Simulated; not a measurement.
The same path of CH6BPSi (10 atoms, charge 0, multiplicity 1) was run twice with different band settings. Lost on the way: Si2–P4, B3–H9. Made: P4–H9.

Method: RKS PBE-D4/def2-mTZVP.

Relaxed end points:

```xyz
10
Properties=species:S:1:pos:R:3
C -1.344 0.611 -0.761
Si -0.324 -0.672 0.171
B 1.054 -0.206 1.464
P 1.982 -1.012 0.067
H -1.341 0.412 -1.842
H -2.390 0.591 -0.417
H -0.951 1.624 -0.593
H -0.798 -2.066 -0.088
H 1.295 0.627 2.284
H 2.899 0.040 -0.282
```

```xyz
10
Properties=species:S:1:pos:R:3
C -1.790 0.597 -0.978
Si -0.695 -0.703 -0.157
B 0.973 -0.390 0.534
P 2.531 0.295 1.104
H -1.987 0.341 -2.029
H -2.757 0.684 -0.462
H -1.298 1.579 -0.951
H -1.265 -2.084 -0.099
H 2.732 0.041 2.494
H 3.640 -0.412 0.548
```

Common settings: movable images 9; climbing image yes; spring 5.0 eV/Å²; start path through a guess of the saddle point; force threshold 0.05 eV/Å; iteration limit 60; end points relaxed.

| run | optimiser | largest step |
| --- | --- | --- |
| 1 | quadratic models (default) | default |
| 2 | lbfgs | 0.02 Å |

**Question.** What does each run give, and how far can it be trusted?

**Answer.** Run 1: converged after 31 iterations, highest image 1.655 eV above the first end. The profile has 2 maxima (images 5, 9) with wells between them (image 8): this band takes more than one step, which may be the mechanism or a detour left from its start path. A vibrational analysis at the climbing image gives one clearly imaginary mode, 574i cm⁻¹: a first-order saddle point.
Run 2: not converged after 60 iterations, highest image 4.730 eV above the first end. The band didn't meet its force threshold, so its energies are provisional: the largest band force was still 0.72 eV/Å, and over the last iterations the top moved between 4.73 and 4.78 eV.
The orbitals stay closed-shell, which can raise the energy where a bond breaks towards radicals; this wasn't checked here.

Run times: 4 timed runs behind this (1 unconverged or failed) lasted 16 s to 7.2 min of wall time each, on 2 threads of Intel Xeon 6975P-C (Granite Rapids). For example: PBE-D4/def2-mTZVP relaxation (10 atoms), 16 s; PBE-D4/def2-mTZVP vibrational analysis, 31 s; PBE-D4/def2-mTZVP path search (10 atoms), 3.8 min. Launch command: `dft run input.yaml --threads 2 --pin off --max-ram 3072MiB --backend cpu --events-out ev --progress --plain --runs-dir out`. The times give a sense of scale, and aren't a controlled comparison. The hosts were shared, so the times are rough. The program was a development build.
